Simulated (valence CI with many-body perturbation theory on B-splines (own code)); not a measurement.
# At54+: calculated level list

Method: valence CI with perturbative core correlation (CI+MBPT): three valence electrons over a frozen Dirac-Fock core [Ar] 3d10, radial functions for each j: 11 s, 11 p, 10 d, 8 f, 5 g, 2 h, with the one-electron correlation potential Σ1, the two-electron term Σ2, the three-electron term Σ3, Breit, model QED; selected CI, second order for the rest, scaled by the run's own slope (own B-spline code, finite nucleus).

The last digits are not significant, and no measured levels were compared; by estimate large intervals hold to a few tenths of a per cent, small ones and those within an open d or f shell to about a per cent.

Levels 46 to 90 of 173, with energies above the lowest level, (4s^2 4p1/2) J=1/2. "Leading %" is the weight of the configuration and term that name the level; weights of strongly mixed levels are sums over their largest components and can fall short. In the jj column 3d3/2^4 stands for four electrons in 3d with j = 3/2. Lifetimes count E1, E2, E3, M1 and M2 decay at the calculated energies, and are blank where another channel may lead or the interval is too uncertain; long ones can be off by a factor of two.

```tsv
No.	Configuration	Term	J	E (eV)	Leading %	Lifetime	g	Leading jj
46	4s 4p 4d	2P°	1/2	789.70	85	1.02 ps	0.711	4s 4p3/2 4d5/2 (95 %)
47	4s 4p 4f	2G	9/2	790.47	37	3.77 ps	1.188	4s 4p1/2 4f7/2 (98 %)
48	4s 4p 4f	2G	7/2	793.22	42	3.09 ps	1.067	4s 4p1/2 4f7/2 (97 %)
49	4s 4p 4d	2P°	3/2	794.40	75	401 fs	1.306	4s 4p3/2 4d5/2 (98 %)
50	4s 4p 4f	2D	5/2	794.77	39	2.30 ps	1.056	4s 4p1/2 4f7/2 (93 %)
51	4s 4p 4d	2D°	5/2	798.50	61	345 fs	1.109	4s 4p3/2 4d5/2 (95 %)
52	4p2 4d	2F	5/2	848.13	51	865 fs	0.947	4p1/2 4p3/2 4d3/2 (96 %)
53	4p2 4d	4F	3/2	850.74	41	622 fs	0.909	4p1/2 4p3/2 4d3/2 (99 %)
54	4p2 4d	4D	1/2	851.12	81	644 fs	0.165	4p1/2 4p3/2 4d3/2 (99 %)
55	4p2 4d	2G	7/2	857.33	48	628 fs	1.034	4p1/2 4p3/2 4d3/2 (92 %)
56	4p2 4d	2D	3/2	871.01	41	235 fs	1.154	4p1/2 4p3/2 4d3/2 (95 %)
57	4p2 4d	2D	5/2	873.28	34	243 fs	1.175	4p1/2 4p3/2 4d3/2 (89 %)
58	4p2 4d	2P	1/2	873.45	36	258 fs	1.730	4p1/2 4p3/2 4d3/2 (95 %)
59	4p3	2P°	3/2	887.23	50	217 fs	1.296	4p3/2^3 (96 %)
60	4p2 4d	4D	7/2	893.27	48	669 fs	1.305	4p1/2 4p3/2 4d5/2 (99 %)
61	4p2 4d	2G	9/2	897.31	61	1.06 ps	1.180	4p1/2 4p3/2 4d5/2 (95 %)
62	4p2 4d	2P	3/2	900.85	49	602 fs	1.353	4p1/2 4p3/2 4d5/2 (96 %)
63	4p2 4d	2D	5/2	902.45	39	663 fs	1.122	4p1/2 4p3/2 4d5/2 (94 %)
64	4p2 4f	2F°	5/2	912.23	40	1.53 ps	0.846	4p1/2^2 4f5/2 (99 %)
65	4p2 4d	2F	7/2	914.45	57	557 fs	1.112	4p1/2 4p3/2 4d5/2 (90 %)
66	4p2 4d	4P	5/2	915.25	36	413 fs	1.248	4p1/2 4p3/2 4d5/2 (92 %)
67	4p2 4d	2D	3/2	918.42	58	564 fs	0.907	4p1/2 4p3/2 4d5/2 (92 %)
68	4p2 4d	2P	1/2	919.14	55	621 fs	1.184	4p1/2 4p3/2 4d5/2 (95 %)
69	4s 4d2	4F	3/2	923.60	75	203 fs	0.509	4s 4d3/2^2 (92 %)
70	4p2 4f	2F°	7/2	926.86	35	2.34 ps	1.138	4p1/2^2 4f7/2 (99 %)
71	4s 4d2	4F	5/2	930.56	50	186 fs	1.064	4s 4d3/2^2 (89 %)
72	4s 4d2	4P	1/2	938.38	60	196 fs	2.275	4s 4d3/2^2 (92 %)
73	4s 4d2	4F	7/2	961.05	61	476 fs	1.165	4s 4d3/2 4d5/2 (71 %)
74	4s 4d2	4F	5/2	964.01	33	425 fs	1.169	4s 4d3/2 4d5/2 (75 %)
75	4s 4d2	2G	9/2	965.39	42	537 fs	1.159	4s 4d3/2 4d5/2 (57 %)
76	4s 4d2	4P	3/2	968.04	71	364 fs	1.437	4s 4d3/2 4d5/2 (91 %)
77	4s 4d2	2G	7/2	971.82	43	417 fs	1.003	4s 4d3/2 4d5/2 (69 %)
78	4s 4p 4f	4D	3/2	975.08	23	535 fs	1.087	4s 4p3/2 4f5/2 (47 %)
79	4s 4d2	4P	5/2	975.78	31	433 fs	1.167	4s 4d3/2 4d5/2 (56 %)
80	4s 4p 4f	4F	7/2	977.61	34	649 fs	1.111	4s 4p3/2 4f5/2 (69 %)
81	4s 4p 4f	4D	1/2	979.81	96	1.58 ps	0.041	4s 4p3/2 4f5/2 (96 %)
82	4s 4d2	2F	5/2	979.93	36	420 fs	1.017	4s 4d3/2 4d5/2 (51 %)
83	4s 4p 4f	4F	9/2	982.05	58	1.12 ps	1.248	4s 4p3/2 4f7/2 (70 %)
84	4s 4p 4f	4D	3/2	982.14	48	520 fs	1.042	4s 4p3/2 4f5/2 (47 %)
85	4s 4d2	2P	1/2	984.91	63	282 fs	1.184	4s 4d3/2 4d5/2 (85 %)
86	4s 4p 4f	4G	11/2	985.59	100	2.48 ps	1.267	4s 4p3/2 4f7/2 (100 %)
87	4s 4p 4f	2F	7/2	987.30	40	2.17 ps	1.188	4s 4p3/2 4f7/2 (85 %)
88	4s 4p 4f	2F	5/2	990.77	50	802 fs	1.018	4s 4p3/2 4f7/2 (67 %)
89	4s 4d2	4F	9/2	990.97	48	769 fs	1.221	4s 4p3/2 4f5/2 (38 %)
90	4s 4p 4f	2F	5/2	997.53	51	564 fs	1.010	4s 4p3/2 4f5/2 (58 %)
```

Time and hardware: the calculation behind this needed 76 s (wall time) on one thread of Arm Neoverse V2. The host was shared with other jobs.
